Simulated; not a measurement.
Computed with an electronic-structure code on PBE0-D4/def2-TZVP structures; ΔE is electronic, products minus reactants. CBS: MP2 limit from def2 TZ/QZ plus the TZ coupled-cluster correction, frozen cores. DFT in def2-TZVPP. For Se, Ti outer-core shells are correlated without core-valence functions, which leaves a few kJ/mol of doubt a bond. Scalar relativity is left out up to krypton. Each species was taken in one conformer, which may not be the lowest.

Consider the redistribution: `C[Se][Ti]([F])([N](C)C)[N](C)C` + `NB(F)Cl` → `C[Se]B(F)Cl` + `C[N](C)[Ti]([NH2])([F])[N](C)C`.

| level | ΔE (kcal/mol) |
| --- | --- |
| r2SCANh-D4 | 25.6 |
| HF/CBS(def2) | 25.8 |

Problem. What does CCSD(T)/CBS give? (Best estimate.)

Solution. The program gave: +25.7 kcal/mol. The listed levels differ from it by -0.1, 0.1 kcal/mol.

Largest T1 diagnostic among the species: 0.022, so the coupled-cluster value is less sure than usual.

The D4 term adds +0.9 kcal/mol with B3LYP and +0.6 kcal/mol with PBE0; it sums over pairs of atoms, weighted by their polarisabilities, and B3LYP, whose exchange is more repulsive, gets the larger term. At CCSD(T), def2-SVP lies +3.2 kcal/mol from the extrapolated value and def2-TZVPP +0.0 kcal/mol.

B3LYP here is the variant with VWN-RPA as its local correlation; programs differ in this.

CCSD(T)/CBS has its own doubt, a few kJ/mol and more with outer-core shells, so smaller differences from it don't rank the levels.

Wall-clock times of runs on species here (6 to 25 atoms): PBE0-D4/def2-TZVPP single point (4 runs), 1.8 to 3.4 s each on 2 to 11 threads, plus one NVIDIA H100 GPU for 2 of the runs; PBE0-D4/def2-TZVP vibrational analysis (2 runs), 79 to 89 s each on 2 to 4 threads. They ran on AMD EPYC 7R13 or Intel Xeon Platinum 8581C (where recorded). Some hosts and some GPUs were shared, and the program was a development build.
